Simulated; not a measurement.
Values are calculated unless marked as measured or tabulated.
Exchange energies: the exact (Fock) value of the Kohn-Sham orbitals and density-functional approximations, in hartree. Species: Ar [Ar]; Ba [Xe] 6s2; Rb [Kr] 5s1; In+ [Kr] 4d10 5s2. Code: a radial shooting solver on a logarithmic mesh with Libxc functionals. Model: non-relativistic Kohn-Sham, exchange-only PBE, spin-polarised, spherical densities, point nucleus. Every spin shell is full or empty, so the densities are truly spherical. Functionals are evaluated on that one density, not self-consistently.

| functional | Ar | Ba | Rb | In+ |
|---|---|---|---|---|
| exact | -30.1159 | -189.013 | -97.7680 | -153.496 |
| LDA | -27.827 | -180.23 | -92.418 | -146.02 |
| PBE | -29.956 | -188.22 | -97.366 | -152.88 |
| PBEsol | -29.103 | -184.89 | -95.324 | -150.03 |
| PW91 | -30.084 | -189.01 | -97.791 | -153.52 |
| OPTX | -30.143 | -191.53 | -98.648 | -155.39 |
| WC | -29.664 | -187.47 | -96.836 | -152.20 |
| SOGGA | -29.092 | -184.87 | -95.308 | -150.01 |
| B86b | -30.139 | -188.99 | -97.828 | -153.53 |
| G96 | -30.144 | -189.69 | -98.090 | -154.06 |
| APBE | -30.287 | -189.56 | -98.179 | -154.02 |
| TPSS | -30.172 | -188.39 | -97.651 | -153.10 |
| SCAN | -30.210 | -189.26 | -98.013 | -153.79 |
| r2SCAN | -30.128 | -188.74 | -97.744 | -153.37 |
| MS2 | -30.129 | -187.84 | -97.338 | -152.64 |
| TASK | -29.235 | -184.81 | -95.402 | -150.06 |

Timing: 4 timed runs behind this took 0.12 to 0.23 s of wall time each, on one thread (processor not recorded).
